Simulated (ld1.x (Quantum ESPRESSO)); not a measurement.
LDA (PZ) TM semilocal dataset for europium (Eu), scalar-relativistic all-electron reference.

ld1.x (Quantum ESPRESSO) 7.5 input, shortened:

```
&input
   title='Eu', zed=63., rel=1, dft='PZ', iswitch=3,
   config='[Xe] 4f7 5d0 6s1.5 6p0.5'
 /
 &inputp
   pseudotype=1, tm=.true., lloc=2,
   nlcc=.false.
 /
4
6S  1  0   1.50   0.00  3.05  3.05  0.0
6P  2  1   0.50   0.00  4.20  4.20  0.0
4F  4  3   7.00   0.00  1.60  1.60  0.0
5D  3  2   0.00   0.00  2.55  2.55  0.0
 &test
   configts(1)='4f7 5d0 6s1.5 6p0.5'
 /
```

(1) Estimate the cutoffs (Ry, on a coarse ladder) from which the occupation-weighted sum of valence levels, in a spherical-Bessel basis at the reference potential, stays within 10 and 1 mRy of its value at 400 Ry.

(2) Which valence shell sets the plane-wave cutoff?

## Answers

(1) 160 Ry and 230 Ry.

(2) 4f: its level needs 160 Ry to come within 1 mRy, against 8 Ry for 6s.

No test is counted, since the test run did not reproduce the reference configuration.

The run behind this took 3.1 s (wall time) on one thread (processor not recorded).
